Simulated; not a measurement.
Reactions of CH₃FGeO (`[F][GeH]1[CH2][O]1`).

Calculated with an electronic-structure code (gas phase, PBE0-D4/def2-TZVP geometries, no zero-point term in ΔE). CCSD(T)/CBS adds triple-zeta CCSD(T) − MP2 to the extrapolated MP2 energy (def2 sets, frozen cores). This one scheme is used for every species, atoms too. Functionals use def2-TZVPP. Open shells (•) are unrestricted, without spin–orbit coupling. Spin–orbit coupling would lower the free atoms: a little for C, F, O; clearly for Ge. For Ge outer-core shells are correlated without core-valence functions, so the limit isn't a true one: a few kJ/mol of doubt a bond, and 10 to 20 or more in all where bonds break to atoms. Scalar relativity is left out up to krypton. Each species was taken in one conformer, which may not be the lowest. Close contacts that the SMILES don't draw, and that count in the energies: H···Al 1.93 Å in `F[SiH]1[AlH][SiH2]1`.

| reaction | CCSD(T)/CBS(def2) (eV) |
| --- | --- |
| `[F][GeH]1[CH2][O]1` + `[SiH3]Cl` → `Cl[SiH2][GeH]1[CH2][O]1` + H–F | 0.24 |
| `[F][GeH]1[CH2][O]1` → C• + F• + Ge• + 3 H• + O• | 25.38 |
| `[F][GeH]1[CH2][O]1` + H₂O → `[OH][GeH]1[CH2][O]1` + H–F | 0.26 |
| `[F][GeH]1[CH2][O]1` + `C=N` → `C=[N][GeH]1[CH2][O]1` + H–F | ? |
| `[F][GeH]1[CH2][O]1` + `CN([SiH2]O)[SiH2]F` → `[OH][Ge]1([F])[CH2][O]1` + `CN([SiH3])[SiH2]F` | 0.90 |
| `[F][GeH]1[CH2][O]1` + BH₃ → `[BH2][GeH]1[CH2][O]1` + H–F | ? |
| `[F][GeH]1[CH2][O]1` + `C=C=CN=C` → `C=[N][GeH]1[CH2][O]1` + `C=C=CF` | 1.04 |
| `[F][GeH]1[CH2][O]1` + `FC[SiH]1[AlH][SiH2]1` → `F[CH2][GeH]1[CH2][O]1` + `F[SiH]1[AlH][SiH2]1` | -0.78 |
| `[F][GeH]1[CH2][O]1` + `[OH][GeH2][OH]` → `[OH][GeH]1[CH2][O]1` + `[OH][GeH2][F]` | -0.09 |
| `[F][GeH]1[CH2][O]1` → `F[CH]1[O][GeH2]1` | ? |

**Question.** Fill in the missing values. (Best estimate.)

**Answer.** Computed: `[F][GeH]1[CH2][O]1` + `C=N` → `C=[N][GeH]1[CH2][O]1` + H–F: +0.40 eV; `[F][GeH]1[CH2][O]1` + BH₃ → `[BH2][GeH]1[CH2][O]1` + H–F: +0.27 eV; `[F][GeH]1[CH2][O]1` → `F[CH]1[O][GeH2]1`: +1.11 eV.

Largest T1 diagnostic: 0.018, for `[BH2][GeH]1[CH2][O]1`.

Wall-clock times of runs on species here (2 to 14 atoms): PBE0-D4/def2-TZVPP single point (21 runs), 0.15 to 6.5 s each on 2 to 4 threads, plus one NVIDIA H100 GPU for one of the runs; PBE0-D4/def2-TZVP vibrational analysis (18 runs), 0.8 s to 7.6 min each on 2 to 4 threads, plus one NVIDIA H100 GPU for one of the runs. They ran on various AMD EPYC, Arm Neoverse and Intel Xeon processors (where recorded). Some hosts and some GPUs were shared with other jobs. The program was a development build.
